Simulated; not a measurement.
HNaO (SMILES [OH][Na]), singlet, at a GFN2-xTB geometry (such geometries of metal compounds can be far from the true shape).

The input:
Input:
```yaml
crystal:
  periodic: [false, false, false]
  atoms:
    - {symbol: Na, position_ang: [-0.60708701, -0.34567032, -0.49916222]}
    - {symbol: O, position_ang: [0.68596288, 0.34473088, 0.56471073]}
    - {symbol: H, position_ang: [1.19025406, 1.04452643, 0.97309857]}
basis:
  gaussian:
    orbitals: cc-pVTZ
hamiltonian:
  xc: b3lyp
```

Question: What total energy does B3LYP/cc-pVTZ give?

Answer: -238.1718 Eh

Question: Give the number of basis functions at the level B3LYP/cc-pVTZ.

Answer: 78
